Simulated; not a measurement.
Reactions of C2H8B2 (`BCBC`).

Computed with an electronic-structure code on PBE0-D4/def2-TZVP structures; ΔE is electronic, products minus reactants. CBS: MP2 limit from def2 TZ/QZ plus the TZ coupled-cluster correction, frozen cores. This one scheme is used for every species. Double bonds are as drawn, so ΔE can hold a change between cis and trans. Functionals use def2-TZVPP. Triplets are unrestricted, without spin–orbit coupling. For Br outer-core shells are correlated without core-valence functions, which leaves a few kJ/mol of doubt a bond. Scalar relativity is left out up to krypton. One conformer a species, not always the lowest. Close contacts that the SMILES don't draw, and that count in the energies: Br···B 2.47 Å in `CBCBr`.

```tsv
reaction	ωB97X-V (eV)	PBE0-D4 (eV)	ωB97M-V (eV)	PBE-D4 (eV)
`BCBC` + H₂S → `BCBS` + CH₄	-0.96	-1.01	-0.96	-1.04
`BCBC` + `B/C=C/CO` → `B/C=C/B` + `CBCCO`	0.27	0.30	0.28	0.33
`BCBC` → `BBCC`	0.84	0.85	0.90	0.82
`BCBC` + H₂S → `CBS` + `BC`	-0.80	-0.83	-0.79	-0.84
`BCBC` + `COB([SiH3])Cl` → `CBB([SiH3])Cl` + `BCOC`	2.63	2.62	2.71	2.58
`BCBC` + `OBF` → `BOBF` + `CBC`	-1.00	-0.94	-0.99	-0.90
`BCBC` + HBr → `CBCBr` + BH₃	0.76	0.78	0.77	0.78
`BCBC` → `BBC` + `[CH2]` (triplet)	5.37	5.25	5.35	5.31
`BCBC` + `BSC=C` → `BS/C=C/BC` + `BC`	-0.10	-0.13	-0.10	-0.13
`BCBC` + `O[SiH]1C[SiH2]O1` → `CBCBO` + `C1[SiH2]O[SiH2]1`	-0.30	-0.34	-0.29	-0.38
```

Task: Give the CCSD(T)/CBS values in the same order. (Estimate.)

Result: The calculation gave: -0.99, 0.25, 0.88, -0.80, 2.72, -1.00, 0.71, 5.31, -0.12, -0.28 eV.

Largest T1 diagnostic: 0.014, for `BSC=C`.

Wall-clock times of runs on species here (2 to 14 atoms): PBE-D4/def2-TZVPP single point (26 runs), 0.2 to 10 s each; B97M-V/def2-TZVPP single point (20 runs), 0.55 to 24 s each; PBE0-D4/def2-TZVP relaxation (26 runs), 0.6 s to 5.3 min each; PBE0-D4/def2-TZVP vibrational analysis (20 runs), 1.7 s to 5.5 min each. They ran on 2 to 4 threads of various AMD EPYC, Arm Neoverse and Intel Xeon processors (where recorded). Some hosts were shared, so the times are rough. The program was a development build.
